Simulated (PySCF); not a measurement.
Stepwise substitution at one centre (Sn OCH3-SH). Isolated molecules, 0 K electronic values unless said otherwise. One relaxed conformer stands for each flexible species; it need not be the lowest. Strings in code marks are SMILES. In the def2 sets, heavy atoms carry core potentials. All members: neutral, multiplicity 1. Level: ωB97X-D3(BJ)/def2-TZVP // PBE0-D3(BJ)/def2-SVP (PySCF), beside PBE-D3(BJ)/def2-TZVP // PBE0-D3(BJ)/def2-SVP (PySCF) at the same geometries. 

```json
[
 {"species": "`[SH][Sn]([SH])([SH])[SH]`", "HOMO–LUMO gap, PBE (eV)": "3.44", "HOMO–LUMO gap, ωB97X-D3(BJ) (eV)": "9.91"},
 {"species": "`C[O][Sn]([SH])([SH])[SH]`", "HOMO–LUMO gap, PBE (eV)": "3.47", "HOMO–LUMO gap, ωB97X-D3(BJ) (eV)": "withheld"},
 {"species": "`C[O][Sn]([SH])([SH])[O]C`", "HOMO–LUMO gap, PBE (eV)": "3.57", "HOMO–LUMO gap, ωB97X-D3(BJ) (eV)": "10.43"},
 {"species": "`C[O][Sn]([SH])([O]C)[O]C`", "HOMO–LUMO gap, PBE (eV)": "3.62", "HOMO–LUMO gap, ωB97X-D3(BJ) (eV)": "10.68"},
 {"species": "`C[O][Sn]([O]C)([O]C)[O]C`", "HOMO–LUMO gap, PBE (eV)": "3.69", "HOMO–LUMO gap, ωB97X-D3(BJ) (eV)": "11.02"}
]
```

Problem. Fit y = a + b·x, y being the HOMO–LUMO gap at the first level, to the 4 complete rows by least squares, with x = the PBE value in eV. Give a, b and the rms residual, and predict the withheld value.

Solution. Means of the 4 rows: x̄ = 3.58, ȳ = 10.51 eV. Σ(x − x̄)² = 0.0334 and Σ(x − x̄)(y − ȳ) = 0.1477, so b = 4.422 and a = ȳ − b·x̄ = -5.321 eV. The rms residual is 0.024 eV. At x = 3.47 the line gives 10.02 eV. The run for `C[O][Sn]([SH])([SH])[SH]` gave 10.08 eV, so the line is off by 0.06 eV, more than twice the rms residual.

Codes: PySCF.
